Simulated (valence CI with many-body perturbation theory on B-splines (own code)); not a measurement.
## Sg99+: magnetic and hyperfine properties of the levels

Calculated by configuration interaction combined with many-body perturbation theory (CI+MBPT): five valence electrons over a frozen Dirac-Fock core [He], a basis of 11 s, 11 p, 10 d, 8 f, 5 g, 2 h functions for each j, with the one-electron correlation potential Σ1, the two-electron term Σ2, the three-electron term Σ3, Breit, model QED; selected CI, second order for the rest, scaled by the run's own slope (own B-spline code, finite nucleus).

The last digits are not significant, and no measured levels were compared; by estimate large intervals hold to a few tenths of a per cent, small ones and those within an open d or f shell to about a per cent. Among the levels kept, up to 5700 cm⁻¹ of a level comes from second order outside the variational space, and about a tenth of that is noise between levels of different J, which matters for small intervals.

A/g_I is the dipole constant over the nuclear g factor μ/I (μ in nuclear magnetons, uniformly magnetised nucleus), B/Q the quadrupole constant per barn. Both hold the static response of the core; the bare values leave it out. Large factors of s and p1/2 electrons are usually good to 5 to 10 %; those of open d and f shells near neutrality can be off by tens of per cent, and small factors of p3/2, d and f electrons come from cancelling terms and can be off by a factor of two or in sign, in half-filled shells by more. B is blank for J = 1/2, where it vanishes, and for nearly pure S terms. Energies count from the lowest level.

Levels are named by their leading jj configuration (3d3/2^4 stands for four electrons in 3d with j = 3/2), which in mixed levels can hold well under half, so a name can repeat and another be missing. Letters in brackets count levels of one name in rising energy.

| Level | E (× 10³ cm⁻¹) | g | A/g_I (MHz) | A/g_I bare | B/Q (MHz/b) | B/Q bare |
| --- | --- | --- | --- | --- | --- | --- |
| (2s^2 2p1/2^2 2p3/2) J=3/2 | 0.00 | 1.261 | 2750000 | 2800000 | 5890000 | 5890000 |
| (2s^2 2p1/2 2p3/2^2) J=3/2 | 66119 | 1.400 | -9970000 | -9880000 | 134000 | 134000 |
| (2s^2 2p1/2 2p3/2^2) J=5/2 | 66240 | 1.115 | 1.55e+07 | 1.55e+07 | -11000 | -11000 |
| (2s^2 2p1/2 2p3/2^2) J=1/2 | 67071 | 0.544 | 6.65e+07 | 6.63e+07 |  |  |
| (2s 2p1/2^2 2p3/2^2) J=5/2 | 71082 | 1.387 | 3.64e+07 | 3.62e+07 | 318000 | 319000 |
| (2s 2p1/2^2 2p3/2^2) J=1/2 | 72570 | 1.896 | 1.71e+08 | 1.70e+08 |  |  |
| (2s 2p1/2^2 2p3/2^2) J=3/2 | 72591 | 1.132 | -3.10e+07 | -3.06e+07 | -270000 | -270000 |
| (2s^2 2p3/2^3) J=3/2 | 133580 | 1.253 | 2790000 | 2840000 | -6050000 | -6060000 |
| (2s 2p1/2 2p3/2^3) J=3/2 [a] | 137760 | 1.561 | 3.58e+07 | 3.54e+07 | -4600000 | -4610000 |
| (2s 2p1/2 2p3/2^3) J=5/2 | 138070 | 1.237 | 4.94e+07 | 4.91e+07 | -6290000 | -6300000 |
| (2s 2p1/2 2p3/2^3) J=3/2 [b] | 139160 | 0.942 | 764000 | 1000000 | -2290000 | -2290000 |
| (2s 2p1/2 2p3/2^3) J=1/2 | 139180 | 1.295 | -7.51e+07 | -7.44e+07 |  |  |
| (2s^2 2p1/2^2 3s) J=1/2 | 140260 | 1.956 | 4.94e+07 | 4.91e+07 |  |  |
| (2s^2 2p1/2^2 3p1/2) J=1/2 | 141760 | 0.615 | 2.04e+07 | 2.04e+07 |  |  |
| (2p1/2^2 2p3/2^3) J=3/2 | 144660 | 1.257 | 2630000 | 2760000 | -5940000 | -5940000 |
| (2s^2 2p1/2^2 3p3/2) J=3/2 | 161380 | 1.301 | 864000 | 886000 | 1940000 | 1950000 |
| (2s^2 2p1/2^2 3d3/2) J=3/2 | 162480 | 0.765 | 488000 | 489000 | 360000 | 362000 |
| (2s^2 2p1/2^2 3d5/2) J=5/2 | 166670 | 1.170 | 159000 | 159000 | 338000 | 340000 |
| (2s 2p3/2^4) J=1/2 | 205950 | 1.865 | 1.73e+08 | 1.71e+08 |  |  |
| (2s^2 2p1/2 2p3/2 3s) J=3/2 [a] | 206760 | 1.618 | 4970000 | 4930000 | 3910000 | 3910000 |
| (2s^2 2p1/2 2p3/2 3s) J=5/2 | 206860 | 1.255 | 2.49e+07 | 2.49e+07 | 5870000 | 5880000 |
| (2s^2 2p1/2 2p3/2 3s) J=1/2 | 206890 | 1.261 | -3.41e+07 | -3.39e+07 |  |  |
| (2s^2 2p1/2 2p3/2 3s) J=3/2 [b] | 206980 | 0.895 | 1.54e+07 | 1.55e+07 | 3270000 | 3270000 |
| (2s^2 2p1/2 2p3/2 3p1/2) J=1/2 | 208210 | 1.704 | -2.44e+07 | -2.43e+07 |  |  |
| (2s^2 2p1/2 2p3/2 3p1/2) J=3/2 [a] | 208230 | 1.079 | 1.22e+07 | 1.22e+07 | 1160000 | 1160000 |
| (2s^2 2p1/2 2p3/2 3p1/2) J=5/2 | 208280 | 0.989 | 1.91e+07 | 1.91e+07 | 5850000 | 5860000 |
| (2s^2 2p1/2 2p3/2 3p1/2) J=3/2 [b] | 209100 | 1.256 | 4400000 | 4440000 | 5940000 | 5950000 |
| (2s^2 2p1/2^2 4s) J=1/2 | 209820 | 1.977 | 1.99e+07 | 1.97e+07 |  |  |
| (2s^2 2p1/2^2 4p1/2) J=1/2 | 210400 | 0.639 | 8240000 | 8230000 |  |  |
| (2s 2p1/2^2 2p3/2 3s) J=5/2 | 211220 | 1.528 | 4.59e+07 | 4.56e+07 | 5940000 | 5950000 |
| (2p1/2 2p3/2^4) J=1/2 | 211390 | 0.544 | 6.69e+07 | 6.67e+07 |  |  |
| (2s 2p1/2^2 2p3/2 3s) J=3/2 [a] | 211650 | 1.358 | 5.13e+07 | 5.09e+07 | 3020000 | 3030000 |
| (2s 2p1/2^2 2p3/2 3s) J=1/2 | 212570 | 0.807 | -6.92e+07 | -6.83e+07 |  |  |
| (2s 2p1/2^2 2p3/2 3s) J=3/2 [b] | 212740 | 1.338 | -1.72e+07 | -1.69e+07 | 4300000 | 4310000 |
| (2s 2p1/2^2 2p3/2 3p1/2) J=5/2 | 212810 | 1.262 | 4.01e+07 | 3.98e+07 | 5890000 | 5890000 |
| (2s 2p1/2^2 2p3/2 3p1/2) J=3/2 [a] | 212860 | 1.584 | 5.06e+07 | 5.02e+07 | 4070000 | 4070000 |
| (2s 2p1/2^2 2p3/2 3p1/2) J=1/2 | 214050 | 1.250 | -5.95e+07 | -5.88e+07 |  |  |
| (2s 2p1/2^2 2p3/2 3p1/2) J=3/2 [b] | 214050 | 0.933 | -2.03e+07 | -2.00e+07 | 3210000 | 3220000 |
| (2s^2 2p1/2^2 4p3/2) J=3/2 | 218500 | 1.316 | 392000 | 401000 | 851000 | 852000 |
| (2s^2 2p1/2^2 4d3/2) J=3/2 | 218920 | 0.780 | 209000 | 209000 | 169000 | 170000 |

Run time: a run of the calculation behind this took 95 s (wall time) on one thread of Arm Neoverse V1. The host was shared with other jobs.
